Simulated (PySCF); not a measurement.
## Electric field gradients of Sn(SH)Me3 (SMILES [CH3][Sn]([CH3])([CH3])[SH])

Cartesian coordinates in Å; atom numbers follow the order of the lines, from 1:
```xyz
15

Sn   -0.025    0.056    0.239
S    -0.080    0.137    2.679
H     0.471   -1.087    2.832
C     2.022    0.053   -0.420
H     2.067    0.173   -1.513
H     2.516   -0.891   -0.148
H     2.562    0.885    0.054
C    -1.042    1.850   -0.354
H    -1.160    1.876   -1.446
H    -0.466    2.731   -0.038
H    -2.036    1.887    0.114
C    -1.076   -1.707   -0.405
H    -2.079   -1.716    0.042
H    -0.538   -2.612   -0.091
H    -1.169   -1.712   -1.501
```

[PySCF integrals, density fitting: field gradients with picture change; PBE0/pcSseg-1 (x2c-TZVPall-2c with s functions decontracted on Sn), 2c X2C, spin–orbit coupling included (SNSO), isolated molecule, finite nuclei, PBE0-D3(BJ)/def2-SVP geometry]

Quadrupole moments (barn): 33S -0.0678.

Question: Give Vzz, the asymmetry η and eQq/h.

Answer: 
```tsv
nucleus	atoms	Vzz (au)	η	eQq/h (MHz)
33S	S2	-2.215	0.65	35.3
```

Question: What do the heavy atoms' gradients become without picture change?

Answer: 
| atoms | with picture change | without |
| --- | --- | --- |
| Sn1 | 2.404 | 2.638 |

Vzz in au. Without picture change the untransformed operator acts on decoupled orbitals, whose amplitude near the nucleus is too large.

Timing: the PySCF run behind this (15 atoms in its input) took 3.1 min (wall time) on one thread of Intel Xeon Platinum 8488C, with a peak memory of 1.4 GiB. The host was shared with other jobs, which can slow a run.
